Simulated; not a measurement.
Results of a calculation; reference values are marked as such.
All-electron atom: Bi II in [Hg] 6p1.75 5f0.25 (fractional occupations, a model configuration). Code: a radial shooting solver on a logarithmic mesh with Libxc functionals. Model: scalar-relativistic Kohn-Sham, r2SCAN, spin-unpolarised, spherical densities, finite nucleus; meta-GGA in the generalised Kohn-Sham scheme; Fermi nuclear charge, rms radius 5.5211 fm.

Unscreened Slater integrals over Kohn-Sham orbitals (eV).

integral       value
F0(5f,5f)     2.0154
F2(5f,5f)     1.1322
F4(5f,5f)    0.75969
F6(5f,5f)    0.56365
F0(5f,6p)     2.5125
F2(5f,6p)    0.27457
G2(5f,6p)   0.055824
G4(5f,6p)   0.035766
F0(5f,6s)     2.5163
G3(5f,6s)   0.018639
F0(5f,5d)     2.5189
F2(5f,5d)   0.064449
F4(5f,5d)  0.0083260
G1(5f,5d)  0.0070678
G3(5f,5d)  0.0040164
G5(5f,5d)  0.0027470
F0(6p,6p)     8.9919
F2(6p,6p)     4.8737
F0(6p,6s)     9.9834
G1(6p,6s)     6.1264
F0(6p,5d)     11.116
F2(6p,5d)     3.4348
G1(6p,5d)     1.3018
G3(6p,5d)     1.1077
F0(6s,6s)     11.561
F0(6s,5d)     13.734
G2(6s,5d)     2.7811
F0(5d,5d)     20.004
F2(5d,5d)     10.465
F4(5d,5d)     6.9978

Derived for the open shells (J is the average intra-shell exchange parameter used in DFT+U). 6p: J = F2/5 = 0.9747 eV. 5f: F4/F2 = 0.671, F6/F2 = 0.498, J = (286 F2 + 195 F4 + 250 F6)/6435 = 0.09524 eV.

Time and hardware: the calculation behind this took 0.24 s of wall time on one thread (processor not recorded).
